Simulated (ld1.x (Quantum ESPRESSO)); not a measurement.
Scattering properties, PAW potential for H

```
Element                 : H
Generator               : ld1.x (Quantum ESPRESSO) 7.5
Type                    : PAW
Functional              : BP86
Relativity              : scalar-relativistic
Frozen core             : none
Valence charge          : 1
Reference configuration : 1s1
Partial waves           : 1s (bound): rcut 1.05, rcutus 1.15 bohr; 1s channel at 0.15 Ry: rcut 1.05, rcutus 1.15 bohr
Local potential         : all-electron potential smoothed inside 1.10 bohr (lloc = -2)
Core correction         : none
Augmentation charge     : PSQ, inside the norm-conserving radii
```

The phase is arctan(r·u′/u) with u = r·R(r), unwrapped; energies in Ry, scanned from -2 to 5 Ry. A pole is an energy at which the radial function vanishes at the test radius. The pseudo phase is shifted by a multiple of π to meet the all-electron one at the reference energy, and phase errors are pseudo minus all-electron; the curves can meet again beyond the range given. Levels narrower than the energy grid can be missing from the lists of poles.

**Question.** For each channel, where are the poles, and over which energies does the pseudopotential scatter like the atom?

**Answer.**

| channel | radius (bohr) | reference energy (Ry) | poles, all-electron | poles, pseudo | unbroken range about the reference energy with phases within 0.05 rad | phase error 1 Ry above the reference energy (rad) |
| --- | --- | --- | --- | --- | --- | --- |
| s | 1.25 | -0.49 | 2.79 | 2.79 | the whole range | -0.000 |

Phases in the s channel:

```
E (Ry)  all-electron  pseudo
 -2.00         0.793   0.793
 -1.76         0.713   0.713
 -1.52         0.612   0.612
 -1.28         0.485   0.485
 -1.04         0.324   0.324
 -0.80         0.124   0.124
 -0.56        -0.108  -0.108
 -0.32        -0.354  -0.354
 -0.08        -0.588  -0.588
  0.16        -0.790  -0.790
  0.40        -0.953  -0.953
  0.64        -1.083  -1.083
  0.88        -1.186  -1.186
  1.12        -1.268  -1.268
  1.36        -1.335  -1.335
  1.60        -1.390  -1.390
  1.84        -1.437  -1.437
  2.08        -1.478  -1.478
  2.32        -1.513  -1.513
  2.56        -1.544  -1.544
  2.80        -1.572  -1.572
  3.04        -1.597  -1.597
  3.28        -1.621  -1.621
  3.52        -1.643  -1.643
  3.76        -1.664  -1.664
  4.00        -1.684  -1.684
  4.24        -1.704  -1.703
  4.48        -1.723  -1.722
  4.72        -1.742  -1.741
  4.96        -1.761  -1.760
```

Time and hardware: the calculation behind this took 0.28 s of wall time on one thread (processor not recorded).
